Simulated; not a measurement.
Er2+, 66 electrons, occupied as [Xe] 4f12. All-electron calculation, scalar-relativistic Kohn-Sham, XLYP, spin-unpolarised, spherical densities, point nucleus. Program: a radial shooting solver on a logarithmic mesh with Libxc functionals.

X-ray form factor f0, the Fourier transform of the density (f0(0) = 66):

sin(theta)/lambda (1/angstrom),f0 (electrons)
0.05,65.323
0.1,63.414
0.15,60.588
0.2,57.231
0.25,53.691
0.3,50.217
0.4,43.948
0.5,38.734
0.6,34.382
0.8,27.513
1,22.578
1.25,18.572
1.5,16.071
2,12.568

Cost: the calculation behind this took 0.14 s of wall time on one thread (processor not recorded).
